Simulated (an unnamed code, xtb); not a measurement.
GFN2-xTB against CCSD(T) for [PbH3]−, multiplicity 1. Each level is taken at its own relaxed geometries (xtb for GFN2-xTB; the unnamed code for the rest; where no basis is named, def2-TZVPD with def2 ECPs; correlated levels with the program's default frozen cores; DFT functionals carry a dispersion term only where D3 is named).

The structure compared is the lowest at CCSD(T) among those that both levels reach and that pass the checks made (modes over 15 cm⁻¹, clear bonding, no singlet with degenerate open orbitals and, where defined, T1 under 0.022 for singlets or 0.03 for open shells and <S²> within 0.1 of the pure value). Its geometry at CCSD(T):

```xyz
4

Pb    -0.1863     0.7716     0.0000
H     -0.6920    -0.4391     1.3438
H     -0.6920    -0.4391    -1.3438
H      1.5703     0.1067     0.0000
```
Charge -1, spin multiplicity 1.

| quantity | GFN2-xTB | HF | r2SCAN0 | MP2 | CCSD(T) | GFN2-xTB − CCSD(T) |
|---|---|---|---|---|---|---|
| mean Pb–H bond (Å) | 1.905 | 1.876 | 1.865 | 1.855 | 1.878 | +0.027 |
| highest mode (cm⁻¹) | 1382 | 1486 | 1478 | 1522 | 1443 | -60 |
| harmonic zero-point energy (kcal/mol) | 8.81 | 9.52 | 9.35 | 9.54 | 9.11 | -0.30 |

The ab initio and DFT runs are restricted. Only some starts were tried; other isomers or loose complexes may lie lower. Modes are matched by rank, not by symmetry. 

CCSD(T) is a level with limits of its own, so these are differences from it and not errors. Differences are taken before rounding.
Spin–orbit coupling is left out, which matters for heavy atoms.
CCSD(T): Frozen orbitals beyond the core potentials: 4.
Bonds are judged by distance (1.2 times the sum of covalent radii, 1.32 for bridging hydrogen, 1.5 where pieces are held stiffly; atoms across a flat four-ring of two O, N, S or halogen bridges, and doubly bridged s-block atoms, are not joined).
